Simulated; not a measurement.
Program: an electronic-structure code. Geometries: PBE0-D4/def2-TZVP. ΔE: electronic, gas phase. CCSD(T)/CBS adds triple-zeta CCSD(T) − MP2 to the extrapolated MP2 energy (def2 sets, frozen cores). This one scheme is used for every species. Each species was taken in one conformer, which may not be the lowest.

`CO[Si](O)(F)Cl` + CH₄ → `CO[Si](C)(O)Cl` + H–F  (formal exchange of groups at the Si–F bond)

| species | HF/def2-TZVPP energy (Eh) |
| --- | --- |
| `CO[Si](O)(F)Cl` | -1038.18508 |
| CH₄ | -40.21433 |
| `CO[Si](C)(O)Cl` | -978.26965 |
| H–F | -100.06520 |

(1) Work out ΔE.

Largest T1 diagnostic among the species: 0.011.

## Answers

(1) ΔE = (-978.26965) + (-100.06520) − (-1038.18508) − (-40.21433) = 0.06456 Eh = +169.5 kJ/mol. CCSD(T)/CBS gives +140.5 kJ/mol.

The D4 term adds −8.3 kJ/mol with B3LYP and −4.8 kJ/mol with PBE0; it sums over pairs of atoms, weighted by their polarisabilities, and B3LYP, whose exchange is more repulsive, gets the larger term. In def2-TZVPP, CCSD(T) changes the Hartree–Fock value by −27.0 kJ/mol (the triples alone add −3.6 kJ/mol) and MP2 changes it by −29.3 kJ/mol.

B3LYP here is the variant with VWN-RPA as its local correlation; programs differ in this.

Wall-clock times of runs on species here: PBE0-D4/def2-TZVP relaxation (4 runs), 0.76 to 44 s each. They ran on 2 to 4 threads of AMD EPYC 7R13 or Arm Neoverse V1 (where recorded), plus one NVIDIA H100 GPU for one of the runs. Some shared hosts and GPUs; development build.
